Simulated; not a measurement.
Consider the substitution at a C–O bond: `BOC[SiH2]C` + `[AsH3]` → `C[SiH2]C[AsH2]` + `BO`.

Calculated with an electronic-structure code (gas phase, PBE0-D4/def2-TZVP geometries, no zero-point term in ΔE). CBS: MP2 limit from def2 TZ/QZ plus the TZ coupled-cluster correction, frozen cores. This one scheme is used for every species. DFT in def2-TZVPP. B3LYP here is the variant with VWN-RPA as its local correlation; programs differ in this. For As outer-core shells are correlated without core-valence functions, which leaves a few kJ/mol of doubt a bond. Scalar relativity is left out up to krypton. One conformer a species, not always the lowest.

```tsv
species	B3LYP energy (Eh)
`BOC[SiH2]C`	-471.33932
`[AsH3]`	-2237.71121
`C[SiH2]C[AsH2]`	-2607.11218
`BO`	-101.96141
```

Task: Work out ΔE.

Result: ΔE = (-2607.11218) + (-101.96141) − (-471.33932) − (-2237.71121) = -0.02306 Eh = -0.63 eV. CCSD(T)/CBS gives -0.80 eV.

Largest T1 diagnostic among the species: 0.014.

In def2-TZVPP, CCSD(T) changes the Hartree–Fock value by −0.13 eV (the triples alone add −0.01 eV) and MP2 changes it by −0.25 eV. The D4 term adds −0.05 eV with B3LYP and −0.03 eV with PBE0; it sums over pairs of atoms, weighted by their polarisabilities, and B3LYP, whose exchange is more repulsive, gets the larger term.

Wall-clock times of runs on species here (4 to 14 atoms): PBE0-D4/def2-TZVPP single point (4 runs), 0.35 to 3.8 s each; CCSD(T)/def2-TZVPP single point (4 runs), 0.95 s to 4.8 min each. They ran on 2 to 4 threads of Arm Neoverse V2 (where recorded). Some hosts were shared, so the times are rough. The program was a development build.
